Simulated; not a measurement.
The numbers below are computed, except where a source is named.
Species: Ac II. Configuration: [Rn] 7s2. Level of theory: scalar-relativistic Kohn-Sham, PBEsol, spin-polarised, spherical densities, point nucleus (a radial shooting solver on a logarithmic mesh with Libxc functionals).

Unscreened Slater integrals over Kohn-Sham orbitals (eV). They are taken over the spin-up orbitals.

integral,value
"F0(7s,7s)",6.2520
"F0(7s,6p)",7.5753
"G1(7s,6p)",0.79641
"F0(7s,6s)",7.7667
"G0(7s,6s)",0.34548
"F0(7s,5d)",8.0968
"G2(7s,5d)",0.31384
"F0(6p,6p)",12.521
"F2(6p,6p)",6.8487
"F0(6p,6s)",13.661
"G1(6p,6s)",8.5488
"F0(6p,5d)",15.277
"F2(6p,5d)",5.1069
"G1(6p,5d)",1.5974
"G3(6p,5d)",1.4974
"F0(6s,6s)",15.344
"F0(6s,5d)",18.049
"G2(6s,5d)",3.2703
"F0(5d,5d)",25.469
"F2(5d,5d)",13.504
"F4(5d,5d)",9.1695

The run behind this took 0.35 s (wall time) on one thread (processor not recorded).
